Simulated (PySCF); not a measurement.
# Quadrupole couplings in [Re(C6H6)(CO)3]+ (SMILES [O+]#[C-]->[Re+]12345(<-[C-]#[O+])(<-[C-]#[O+])<-[cH]6[cH]->1[cH]->2[cH]->3[cH]->4[cH]->56)

Bonds: Re1-C2, Re1-C3, Re1-C4, Re1-C5, Re1-C6, Re1-C7, Re1-C14, Re1-C16, Re1-C18, C2-C3, C2-C7, C3-C4, C4-C5, C5-C6, C6-C7, C14-O15, C16-O17, C18-O19. C2 carries H8; C3 carries H9; C4 carries H10; C5 carries H11; C6 carries H12; C7 carries H13.

Total charge +1.

[PySCF integrals, density fitting: field gradients with picture change; PBE/pcSseg-1 (x2c-TZVPall-2c with s functions decontracted on Re), spin–orbit X2C-1e with SNSO screening, isolated molecule, finite nuclei, GFN2-xTB geometry] The geometry comes from tight binding, so the shape of the complex may be an artefact.

Quadrupole moments (barn): 187Re 2.07, 17O -0.02558. Density functionals give field gradients at transition metals only roughly, most of all for d10 centres.

Q: Give Vzz, the asymmetry η and eQq/h.

A: 
```json
{"nucleus": "187Re", "atoms": "Re1", "Vzz (au)": "2.092", "η": "0.01", "eQq/h (MHz)": "1017.6"}
{"nucleus": "17O", "atoms": "O15/O17/O19", "Vzz (au)": "-0.205", "η": "0.47", "eQq/h (MHz)": "1.23"}
```

Q: Where would the pure NQR of 187Re at Re1 lie?

A: I = 5/2 and η near 0: ν(±1/2 ↔ ±3/2) = 3/20 |eQq/h| = 153 MHz and ν(±3/2 ↔ ±5/2) = 305 MHz, for the free molecule; solids mostly lie some per cent lower.

Q: What do the heavy atoms' gradients become without picture change?

A: 
```csv
atoms,with picture change,without
Re1,2.092,1.840
```

Vzz in au. Without picture change the untransformed operator acts on decoupled orbitals, whose amplitude near the nucleus is too large, though p and d parts of opposite sign can make the total fall.

Run time: the PySCF run behind this (19 atoms in its input) took 6.6 min (wall time) on one thread of Intel Xeon 6975P-C, with a peak memory of 2.3 GiB. The host was shared with other jobs.
